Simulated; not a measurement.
Input (B2GP-PLYP/def2-TZVPD):

Input:
```yaml
crystal:
  periodic: [false, false, false]
  atoms:
    - {symbol: Ge, position_ang: [-0.00000000, -0.00000000, -0.67615959]}
    - {symbol: S, position_ang: [0.00000000, 0.00000000, 1.35231918]}
basis:
  gaussian:
    orbitals: def2-TZVPD
hamiltonian:
  xc: {name: B2GP-PLYP}
magnetization: {spin_polarized: false}
correlation: {electrons: outside_noble_gas}
```

End of the output:

```
WARN dft: RAYON_NUM_THREADS=1 ignored (pool sized by the plan → 1); use --threads N
Functional definition: B2GP-PLYP
integrals: 0.05 GiB planned
625 factors; integrals over basis functions are off by at most 9.0e-4 eV
mean field: 0.30 GiB planned
mean field evaluation 1: about -67329.8689 eV, gradient 2.4e1 eV
mean field evaluation 2: about -67329.9631 eV, gradient 2.4e1 eV
mean field evaluation 4: about -67331.8830 eV, gradient 1.5e0 eV
mean field evaluation 8: about -67331.8921 eV, gradient 1.3e-1 eV
mean field evaluation 16: about -67331.8922 eV, gradient 2.1e-5 eV
mean field -67331.89224852 eV, -2474.4014009374 hartree, gradient 1.5e-6 eV, S^2 0.000000; 0 other end points of the search recorded, 0 dependent functions left out
19 core orbitals not correlated
reference -67331.89234180 eV, -2474.4014043653 hartree; 5, 5 occupied and 76, 76 virtual orbitals, 625 factors
second order -8.31451882 eV of doubles, -0.00000000 eV of singles
Total energy: -67334.88556857 eV, -2474.5114034204 hartree
```
